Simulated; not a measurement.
Reactions of GeH$_{6}$OSSi, SMILES `O[SiH](S)[GeH3]`.

Isolated molecules relaxed with PBE0-D4/def2-TZVP; ΔE leaves out vibrations. CBS: MP2 limit from def2 TZ/QZ plus the TZ coupled-cluster correction, frozen cores. This one scheme is used for every species. DFT in def2-TZVPP. B3LYP here is the variant with VWN-RPA as its local correlation; programs differ in this. For Ga, Ge outer-core shells are correlated without core-valence functions, which leaves a few kJ/mol of doubt a bond. Scalar relativity is left out up to krypton. Each species was taken in one conformer, which may not be the lowest.

| reaction | B3LYP-D4 (eV) | CCSD/CBS(def2) (eV) | HF/CBS(def2) (eV) |
| --- | --- | --- | --- |
| `O[SiH](S)[GeH3]` → GeH₄ + `O[Si]S` | 1.43 | 1.55 | 1.37 |
| `O[SiH](S)[GeH3]` + `OBF` → `FB[O][GeH3]` + `O[SiH2]S` | -0.17 | -0.20 | -0.51 |
| `O[SiH](S)[GeH3]` + `[GaH3]` → `[GaH2][GeH3]` + `O[SiH2]S` | -0.33 | -0.37 | -0.42 |
| `O[SiH](S)[GeH3]` + `O=CO` → `O=C[O][GeH3]` + `O[SiH2]S` | -0.26 | -0.28 | -0.53 |
| `O[SiH](S)[GeH3]` → `[SiH3][O][GeH2][SH]` | -0.17 | -0.17 | -0.51 |
| `O[SiH](S)[GeH3]` + H₂O → `O[SiH](O)[GeH3]` + H₂S | -0.42 | -0.40 | -0.58 |
| `O[SiH](S)[GeH3]` + H₂S → `O[SiH](S)S` + GeH₄ | -0.59 | -0.59 | -0.69 |

**Question.** Give the CCSD(T)/CBS values in the same order. (Estimate.)

**Answer.** Computed: 1.56, -0.18, -0.35, -0.27, -0.15, -0.37, -0.60 eV.

Largest T1 diagnostic: 0.016, for `O=CO`.

Wall times of runs on species here (3 to 10 atoms): PBE0-D4/def2-TZVPP single point (15 runs), 0.2 to 4.7 s each; B3LYP-D4/def2-TZVPP single point (15 runs), 0.25 to 6.5 s each; PBE0-D4/def2-TZVP relaxation (15 runs), 0.6 to 49 s each; PBE0-D4/def2-TZVP vibrational analysis (13 runs), 0.8 s to 1.9 min each. They ran on 2 to 4 threads of various AMD EPYC, Arm Neoverse and Intel Xeon processors (where recorded). Some hosts were shared, and the program was a development build.
